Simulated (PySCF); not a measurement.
Compound: C6H3O2 (charge -1).
Structure used (GFN2-xTB), in Å, numbered top down from 1:
```xyz
11
C6H3O2 angstrom
C     -2.195    2.095    0.391
C     -1.148    1.099    0.280
C     -0.277    0.268    0.187
C      0.704   -0.670    0.086
C      1.578   -1.507   -0.005
C      2.672   -2.551   -0.121
O      3.805   -2.084   -0.297
O      2.277   -3.719   -0.024
H     -3.177    1.616    0.409
H     -2.074    2.673    1.311
H     -2.160    2.782   -0.458
```

The closed-shell ground state was solved at several levels (PySCF, density fitting, gas phase, non-relativistic). No diffuse functions stand in pcJ-1 and pcSseg-1, which bears on an anion's orbital energies.

```tsv
level	basis functions	HOMO (eV)	LUMO (eV)	gap (eV)
B3LYP/pcJ-1	246	-1.51	2.98	4.49
PBE0/pcSseg-1	151	-1.80	3.13	4.93
```

Problem. Estimate the row for PBE0/def2-SVPD, a basis of 190 functions; the other rows only guide the guess.

Solution. HOMO -2.14 eV, LUMO 2.97 eV, gap 5.11 eV.

Problem. Over all these levels, which gives the widest orbital gap and which the narrowest?

Solution. PBE0/def2-SVPD (global hybrid, 25 % exact exchange) has the widest, 5.11 eV, and B3LYP/pcJ-1 (global hybrid, 20 % exact exchange) the narrowest, 4.49 eV. Functional and basis both differ between the two, so the spread mixes both effects.

Wall times with 11 atoms in the input: PBE0/pcSseg-1 NMR shielding, 22 s on one thread of Arm Neoverse V1; TDDFT PBE0/def2-SVPD, 29 s on one thread of Arm Neoverse V1; B3LYP/pcJ-1 indirect spin-spin coupling, 85 s on one thread of Intel Xeon at 2.5 GHz. The times give a sense of scale, and aren't a controlled comparison. The hosts were shared with other jobs.
